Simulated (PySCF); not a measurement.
# From a computed spectrum to the compound

A species of 5 atoms with charge 1 has these harmonic modes (PBE0, small Gaussian bases with core potentials, PySCF 2.14.0):

```json
{"cm⁻¹": "61", "km/mol": "6.4", "symmetry": "a1"}
{"cm⁻¹": "149", "km/mol": "0.0", "symmetry": "a2"}
{"cm⁻¹": "151", "km/mol": "10.1", "symmetry": "b1"}
{"cm⁻¹": "152", "km/mol": "1.5", "symmetry": "b2"}
{"cm⁻¹": "204", "km/mol": "6.3", "symmetry": "a1"}
{"cm⁻¹": "492", "km/mol": "162.8", "symmetry": "b2"}
{"cm⁻¹": "495", "km/mol": "32.9", "symmetry": "a1"}
{"cm⁻¹": "2063", "km/mol": "1167.2", "symmetry": "b2"}
{"cm⁻¹": "2095", "km/mol": "298.0", "symmetry": "a1"}
```

Task: Which species is it, and in which structure?

Result: [Lu(NC)2]+ (singlet in the valence; each metal's 4f electrons, 14 of them, lie in its core potential, out of spins and levels):
```xyz
5

Lu    0.0000    0.0000   -0.3297
N     1.7144    0.0000    0.7997
C     2.7062    0.0000    1.4703
N    -1.7144    0.0000    0.7997
C    -2.7062    0.0000    1.4703
```
Ideal gas at 298.15 K and 1 bar: S = 351.6 J/(mol K), Cp = 83.7 J/(mol K), H − H(0 K) = 19.8 kJ/mol (rigid rotor, harmonic modes, spin degeneracy alone, that of the 4f electrons in the core included). An lcecp potential fixes the number of 4f electrons, so in runs with it no electron can move into or out of that shell.
 The answer isn't unique; the calculation gave this one.

The PySCF run behind this (5 atoms in its input) took 29 s of wall time on 2 threads of Arm Neoverse V2. The host was shared with other jobs.
